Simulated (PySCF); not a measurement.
Geometries of 2 isomers of CH6N2Si2, from PBE0-D3(BJ)/def2-SVP geometry optimisation, gas phase in PySCF. One conformer each, no zero-point energy, no frequencies.

**Question.** Which is lower in electronic energy at this level?
A.
```xyz
11
angstrom
N      3.091   -1.483   -0.104
C      2.288   -0.729    0.261
Si     0.972    0.487    0.802
N     -0.255    0.665   -0.394
Si    -1.713   -0.284   -0.596
H      1.691    1.769    1.028
H      0.390   -0.069    2.050
H     -0.028    1.296   -1.159
H     -1.629   -1.213   -1.763
H     -2.892    0.610   -0.799
H     -1.877   -1.074    0.658
```
B.
```xyz
11
angstrom
N     -0.729    3.002   -0.649
C     -0.586    1.851   -0.597
Si    -0.374   -0.011   -0.458
N     -1.533   -0.757    0.573
Si     1.796   -0.375    0.376
H     -0.576   -0.503   -1.849
H     -1.429   -0.690    1.580
H     -2.513   -0.763    0.309
H      1.711   -1.294    1.553
H      2.645   -1.009   -0.677
H      2.414    0.917    0.800
```

**Answer.** A. That is `[SiH2](N[SiH3])C#N`, 9.9 kcal/mol below the other.

```
            SMILES               atoms numbered as above      E (Eh)  relative (kcal/mol)  relative (kJ/mol)  dipole (D)
  N#C[SiH2]N[SiH3]     [N:1]#[C:2][SiH2:3][NH:4][SiH3:5]  -729.51828                  0.0                0.0        3.67
N#C[Si@H](N)[SiH3]  [N:1]#[C:2][Si@H:3]([NH2:4])[SiH3:5]  -729.50251                  9.9               41.4        3.59
```

As drawn, the higher has an Si–Si bond, which the lower lacks.

Timing: of two timed runs behind this (PBE0-D3(BJ)/def2-SVP geometry optimisation; inputs of 11 atoms), the shorter needed 20 s of wall time and the longer 81 s, on one thread of Arm Neoverse V2 (where recorded). Some hosts were shared with other jobs, which can slow a run.
